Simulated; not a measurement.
# Nudged elastic band run: CH2OSe

The input (input.yaml):

```yaml
crystal:
  periodic: [false, false, false]
  atoms:
    - { symbol: O, position_ang: [-0.566893, -0.855566, -0.068889] }
    - { symbol: C, position_ang: [0.258718, 0.177535, 0.073604] }
    - { symbol: Se, position_ang: [1.764029, 0.108126, 0.972784] }
    - { symbol: H, position_ang: [-1.334439, -0.597827, -0.600135] }
    - { symbol: H, position_ang: [-0.071616, 1.094033, -0.418763] }
basis:
  gaussian: { orbitals: def2-mTZVP }
hamiltonian:
  xc: pbe0
  dispersion: d4
neb:
  order_check: false
  images: 7
  f_tol: 0.03
  max_iterations: 24
  final_atoms:
    - { symbol: O, position_ang: [-0.89514502, -0.35404434, -0.42418138] }
    - { symbol: C, position_ang: [0.15055119, 0.36053873, -0.04929043] }
    - { symbol: Se, position_ang: [1.50733493, -0.20441886, 0.92565284] }
    - { symbol: H, position_ang: [-0.7870742, -1.25331675, -0.06685441] }
    - { symbol: H, position_ang: [0.0741321, 1.37754222, -0.42672562] }
  initial_path:
    images:
      - { positions_ang: [[-0.566893, -0.855566, -0.068889], [0.258718, 0.177535, 0.073604], [1.764029, 0.108126, 0.972784], [-1.334439, -0.597827, -0.600135], [-0.071616, 1.094033, -0.418763]] }
      - { positions_ang: [[-0.63065069, -0.77673381, -0.01244274], [0.23660358, 0.24188797, 0.07478201], [1.71541597, 0.02253523, 0.91408558], [-1.21878344, -0.7338118, -0.61082318], [-0.05278641, 1.17242341, -0.40700067]] }
      - { positions_ang: [[-0.69440839, -0.69790163, 0.04400353], [0.21448917, 0.30624095, 0.07596003], [1.66680293, -0.06305554, 0.85538716], [-1.10312788, -0.8697966, -0.62151137], [-0.03395683, 1.25081383, -0.39523835]] }
      - { positions_ang: [[-0.75816608, -0.61906944, 0.10044979], [0.19237475, 0.37059392, 0.07713804], [1.6181899, -0.14864631, 0.79668875], [-0.98747233, -1.0057814, -0.63219955], [-0.01512724, 1.32920424, -0.38347602]] }
      - { positions_ang: [[-0.82192377, -0.54023726, 0.15689605], [0.17026034, 0.43494689, 0.07831606], [1.56957686, -0.23423708, 0.73799033], [-0.87181677, -1.1417662, -0.64288774], [0.00370234, 1.40759465, -0.3717137]] }
      - { positions_ang: [[-0.84022909, -0.49368903, 0.01162669], [0.16533305, 0.41634485, 0.04641443], [1.55401638, -0.22678252, 0.78490596], [-0.85063113, -1.16965384, -0.49887941], [0.02130978, 1.40008154, -0.38546668]] }
      - { positions_ang: [[-0.8585344, -0.4471408, -0.13364267], [0.16040576, 0.39774281, 0.01451281], [1.5384559, -0.21932797, 0.83182159], [-0.82944548, -1.19754148, -0.35487108], [0.03891722, 1.39256844, -0.39921966]] }
      - { positions_ang: [[-0.87683971, -0.40059257, -0.27891203], [0.15547847, 0.37914077, -0.01738881], [1.52289542, -0.21187341, 0.87873722], [-0.80825984, -1.22542912, -0.21086274], [0.05652466, 1.38505533, -0.41297264]] }
      - { positions_ang: [[-0.89514502, -0.35404434, -0.42418138], [0.15055119, 0.36053873, -0.04929043], [1.50733493, -0.20441886, 0.92565284], [-0.7870742, -1.25331675, -0.06685441], [0.0741321, 1.37754222, -0.42672562]] }
```

Launched with:

```bash
$ dft run input.yaml --threads 1 --pin off --max-ram 2048MiB --backend cpu --events-out ev --progress --plain --runs-dir out
```

Output, in part (warnings, iteration lines, the closing report on the highest movable image, with atoms numbered from 0):

```
NEB end point (image 0): max|allowed force component| = 3.134e-3 eV/Å (the criterion of neb.relax_end_points is 1.000e-2)
NEB end point (image 8): max|allowed force component| = 4.783e-3 eV/Å (the criterion of neb.relax_end_points is 1.000e-2)
NEB iter   1: max|band force component| = 1.916e1 eV/Å  barrier→ = 1.8008 eV  barrier← = 2.0468 eV  Δτ_max = 0.1884 Å  (236 SCF iters)
NEB iter   2: max|band force component| = 1.622e0 eV/Å  barrier→ = 0.6071 eV  barrier← = 0.8531 eV  Δτ_max = 0.1930 Å  (224 SCF iters)
NEB iter   3: max|band force component| = 2.066e0 eV/Å  barrier→ = 0.5466 eV  barrier← = 0.7926 eV  Δτ_max = 0.1010 Å  (226 SCF iters)
NEB iter   4: max|band force component| = 8.338e-1 eV/Å  barrier→ = 0.4360 eV  barrier← = 0.6820 eV  Δτ_max = 0.0445 Å  (225 SCF iters)
NEB iter   5: max|band force component| = 6.631e-1 eV/Å  barrier→ = 0.4292 eV  barrier← = 0.6753 eV  Δτ_max = 0.0347 Å  (225 SCF iters)
NEB iter   6: max|band force component| = 2.648e-1 eV/Å  barrier→ = 0.4252 eV  barrier← = 0.6713 eV  CI = image 4  Δτ_max = 0.0190 Å  (233 SCF iters)
NEB iter   7: max|band force component| = 1.044e-1 eV/Å  barrier→ = 0.4249 eV  barrier← = 0.6709 eV  CI = image 4  Δτ_max = 0.0039 Å  (204 SCF iters)
NEB iter   8: max|band force component| = 2.600e-2 eV/Å  barrier→ = 0.4249 eV  barrier← = 0.6709 eV  CI = image 4  Δτ_max = 0.0000 Å  (369 SCF iters)
Total energy: -68454.83797486 eV, -2515.6688952205 hartree
Atom 0 at    -0.899732    -0.514632     0.111594 Å, force    -0.000445    -0.002191     0.000367 eV/Å
Atom 1 at     0.182307     0.296215     0.094388 Å, force    -0.002163     0.005164    -0.002439 eV/Å
Atom 2 at     1.738969    -0.083378     0.797634 Å, force     0.001576    -0.001340     0.000965 eV/Å
Atom 3 at    -0.963828    -1.046349    -0.693249 Å, force    -0.000055    -0.000318     0.000243 eV/Å
Atom 4 at    -0.007917     1.274444    -0.351767 Å, force     0.001088    -0.001315     0.000864 eV/Å
Dipole moment:    -0.241840    -0.014413    -0.426415 e Å
```

It converged. A vibrational analysis at the climbing image gives one clearly imaginary mode, 688i cm⁻¹: a first-order saddle point.

Final band (atoms are numbered from 1 in the order of the input):

```
image  path coordinate (Å)  energy (eV)  dihedral H4–O1–C2–Se3 (°)
    0                 0.00         0.00                        180
    1                 0.23         0.06                       -158
    2                 0.46         0.19                       -138
    3                 0.69         0.35                       -117
    4                 0.91         0.42                        -95
    5                 1.14         0.33                        -71
    6                 1.37         0.10                        -45
    7                 1.60        -0.14                        -21
    8                 1.83        -0.25                          0
```

The run took 9.4 min on 1 thread of Intel(R) Xeon(R) Processor @ 2.50GHz (Skylake/Cascade Lake) (shared host), peak memory 0.17 GiB.
